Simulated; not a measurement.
Results of a calculation; reference values are marked as such.
Tb LXV, configuration 1s1.

Level of theory: Dirac Kohn-Sham, exchange-only B88, spin-unpolarised, spherical densities, finite nucleus; Fermi nuclear charge, rms radius 5.06 fm (a radial shooting solver on a logarithmic mesh with Libxc functionals).

Energy parts (eV):
part                  energy
total              -61032.59
kinetic             69287.13
electron-nucleus  -130418.04
Hartree               605.50
exchange             -507.20

Orbitals (lengths in bohr, moments of r in powers of bohr):
| orbital | occ. | eigenvalue (eV) | <r> |
|---|---|---|---|
| 1s1/2 | 1 | -60552.71 | 0.02127 |
| 2s1/2 | 0 | -15224.01 | 0.08491 |
| 2p1/2 | 0 | -15174.99 | 0.06960 |
| 2p3/2 | 0 | -14254.97 | 0.07580 |

The highest occupied level is 1s1/2 at -60553 eV. The electron density at the nucleus is 2.973e+05 e/bohr^3. For comparison, the ionisation energy in NIST's Atomic Spectra Database is 61050 eV (theoretical). In exact Kohn-Sham theory the highest level is minus the ionisation energy, but local and semilocal functionals leave it too shallow, through self-interaction and a potential that decays too fast; potentials with the right tail come closer.

Beside tabulated values, note that spin-unpolarised runs miss the spin-polarisation part of the exchange energy of open shells.

Cost: the calculation behind this needed 0.03 s (wall time) on one thread (processor not recorded).
